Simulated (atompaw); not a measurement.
Br (Z = 35): PAW (atompaw) pseudisation with LDA (PW92), scalar-relativistic reference atom.

Br, PAW, made with atompaw 4.2.0.5 (LDA (PW92), scalar-relativistic). Core [Ar], reference 3d10 4s2 4p4 (charge +1). Waves: 4s (bound): rc 1.10 bohr; 4s channel at -1.9 Ry: rc 1.70 bohr; 4p (bound): rc 1.70 bohr; 4p channel at 0.65 Ry: rc 1.70 bohr; 3d (bound): rc 0.70 bohr; 3d channel at -5.05 Ry: rc 0.70 bohr. Local part: bessel scheme, radius 1.30 bohr. Core correction: smooth core density matched at 1.40 bohr. Augmentation charge: sinc compensation charge, radius 1.55 bohr; PAW radius 1.70 bohr; waves and projectors: custom rrkj gramschmidtortho.

All-electron outer shells of the reference configuration (LDA (PW92), scalar-relativistic, ld1.x):

```csv
shell,level (eV),outermost node (bohr),outermost maximum (bohr)
3p,-184.43,0.21,0.48
3d,-78.20,–,0.43
4s,-30.59,0.67,1.39
4p,-17.63,0.70,1.62
```

Problem. Does the generator finish with these settings?

Solution. No. atompaw 4.2.0.5 stopped with "atompaw: The overlap operator has at least one negative eigenvalue!": the overlap operator built from these waves and projectors is not positive definite.

Timing: the atompaw run behind this lasted 3.8 s of wall time on one thread (processor not recorded).
